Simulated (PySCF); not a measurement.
**Polarisability and C₆ of Ra (radium, neutral)**

[Rn] 6d2, high-spin 3F determinant (an excited configuration). Computed with PySCF 2.14 in ANO-RCC-VTZP, with the spin-free X2C one-electron Hamiltonian (Gaussian nucleus). Coupled (time-dependent) response in atomic units; α is the mean over directions. The basis has no added diffuse functions, which lowers α and C₆.

| method | mean α (bohr³) | α xx, yy, zz | C₆ (like pair) | S(−4) |
| --- | --- | --- | --- | --- |
| PBE | 761.6 | 762.8, 762.8, 759.2 | 6292 | 4549000 |

S(−4) is the Cauchy moment in α(ω) = α(0) + S(−4) ω² + …

Spin-orbit coupling is absent.

α(iu) at PBE:

```tsv
u (hartree)	α(iu) (bohr³)
0	761.6
0.0500	74.46
0.100	40.69
0.200	28.53
0.300	23.21
0.500	16.45
0.750	11.38
1.00	8.281
1.50	4.946
2.00	3.308
3.00	1.808
5.00	0.7956
```

A single London oscillator, α(iu) = α/(1 + u²/ω²), gives C₆ = (3/4) ω α². Matching the computed C₆ needs ω = 4 × 6292 / (3 × 761.6²) = 0.0145 hartree.

The components differ because the open shell of this determinant is not spherical; for a pure term their mean is the scalar polarisability.

Spin-orbit coupling, absent here, splits the open shell strongly.
